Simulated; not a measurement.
Values are calculated unless marked as measured or tabulated.
The protactinium ion Pa57+, 34 electrons, occupied as [Ar] 3d10 4s2 4p4 (the NIST ground configuration). Code: a radial shooting solver on a logarithmic mesh with Libxc functionals. Model: Dirac Kohn-Sham, exchange-only PBE, spin-unpolarised, spherical densities, finite nucleus; open shells fill j = l - 1/2 first; Fermi nuclear charge, rms radius 5.6995 fm. Some entries of the table are withheld. Estimate them.

orbital  occ.  eigenvalue (hartree)  r(max) (bohr)  <r> (bohr)
1s1/2       2             -4259.713            (1)     0.01388
2s1/2       2             -889.4333        0.04935         (2)
2p1/2       2             -862.7866        0.03530     0.04654
2p3/2       4             -729.1995        0.04408     0.05658
3s1/2       2             -307.6965         0.1382      0.1474
3p1/2       2             -295.8266         0.1278      0.1383
3p3/2       4             -263.9721         0.1448      0.1553
3d3/2       4             -245.4829         0.1111      0.1336
3d5/2       6             -238.8823         0.1156      0.1386
4s1/2       2             -148.4925         0.2916      0.2938
4p1/2       2             -143.2290         0.2855         (3)
4p3/2       2             -132.3655         0.3117         (4)

Answer. 
(1) 1s1/2 r(max) (bohr): 0.008290
(2) 2s1/2 <r> (bohr): 0.05742
(3) 4p1/2 <r> (bohr): 0.2884
(4) 4p3/2 <r> (bohr): 0.3127

Time and hardware: the run behind this took 0.09 s on one thread (processor not recorded).
